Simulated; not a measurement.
Consider the formal exchange of groups at a C–Se bond: `C[Se][AlH][F]` + `BC1[SiH2][SiH2]1` → `CBC1[SiH2][SiH2]1` + `[F][AlH][SeH]`.

Computed with an electronic-structure code on PBE0-D4/def2-TZVP structures; ΔE is electronic, products minus reactants. CCSD(T)/CBS adds triple-zeta CCSD(T) − MP2 to the extrapolated MP2 energy (def2 sets, frozen cores). Functionals use def2-TZVPP. For Se outer-core shells are correlated without core-valence functions, which leaves a few kJ/mol of doubt a bond. Scalar relativity is left out up to krypton. One conformer a species, not always the lowest.

`C[Se][AlH][F]`:

Z-matrix (Å, degrees):
```
C
Se 1 1.967
H 1 1.087 2 108.0
H 1 1.089 2 111.1 3 120.3
H 1 1.087 2 108.1 3 -119.3
Al 2 2.290 1 96.1 3 -120.9
F 6 1.647 2 118.5 1 180.0
H 6 1.575 2 121.7 1 -0.0
```

`BC1[SiH2][SiH2]1`:

```xyz
11

B     0.976    1.261    0.008
C    -0.280    0.577    0.490
Si   -0.256   -1.236    0.980
Si   -0.511   -0.529   -1.126
H     0.990    2.436   -0.225
H     1.972    0.618   -0.195
H    -1.153    1.185    0.720
H    -1.456   -1.720    1.697
H     1.018   -1.776    1.502
H     0.563   -0.445   -2.140
H    -1.862   -0.372   -1.710
```

`CBC1[SiH2][SiH2]1`:

Cartesian coordinates in Å:
```
C -0.863 -0.401 2.119
B 0.055 -0.069 0.897
C -0.438 0.163 -0.524
Si 0.744 -0.849 -1.662
Si 0.674 1.369 -1.490
H -0.769 0.401 2.862
H -0.513 -1.303 2.634
H -1.921 -0.520 1.879
H 1.247 0.003 1.091
H -1.508 0.124 -0.718
H 0.055 -1.466 -2.819
H 1.679 -1.781 -0.994
H 1.577 2.231 -0.698
H -0.019 2.099 -2.577
```

`[F][AlH][SeH]`:

Z-matrix (Å, degrees):
```
Al
F 1 1.647
Se 1 2.302 2 115.9
H 1 1.570 2 119.6 3 180.0
H 3 1.470 1 90.0 2 -180.0
```

| species | revPBE-D4 energy (Eh) |
| --- | --- |
| `C[Se][AlH][F]` | -2784.23467 |
| `BC1[SiH2][SiH2]1` | -646.02668 |
| `CBC1[SiH2][SiH2]1` | -685.36690 |
| `[F][AlH][SeH]` | -2744.91542 |

(1) Work out ΔE.

Largest T1 diagnostic among the species: 0.014.

Answers

(1) ΔE = (-685.36690) + (-2744.91542) − (-2784.23467) − (-646.02668) = -0.02097 Eh = -13.2 kcal/mol. CCSD(T)/CBS gives -14.2 kcal/mol.

In def2-TZVPP, CCSD(T) changes the Hartree–Fock value by +1.4 kcal/mol (the triples alone add +0.6 kcal/mol) and MP2 changes it by +1.8 kcal/mol. At CCSD(T), def2-SVP lies −2.9 kcal/mol from the extrapolated value and def2-TZVPP +0.1 kcal/mol.

Wall times of runs on species here (5 to 14 atoms): revPBE-D4/def2-TZVPP single point (4 runs), 1.3 to 3.2 s each on 2 to 4 threads; PBE-D4/def2-TZVPP single point (4 runs), 1.6 to 3.9 s each on 2 to 4 threads; PBE0-D4/def2-TZVPP single point (4 runs), 2 to 4.5 s each on 2 to 4 threads; PBE0-D4/def2-TZVP relaxation (4 runs), 12 to 64 s each on 2 to 4 threads; PBE0-D4/def2-TZVP vibrational analysis (4 runs), 35 s to 3.6 min each on 2 to 4 threads; CCSD(T)/def2-TZVPP single point (4 runs), 4.8 s to 12 min each on 2 to 4 threads, plus one NVIDIA H100 GPU for one of the runs. They ran on AMD EPYC 7R13 or Arm Neoverse V2 (where recorded). Some hosts and some GPUs were shared, so the times are rough. The program was a development build.
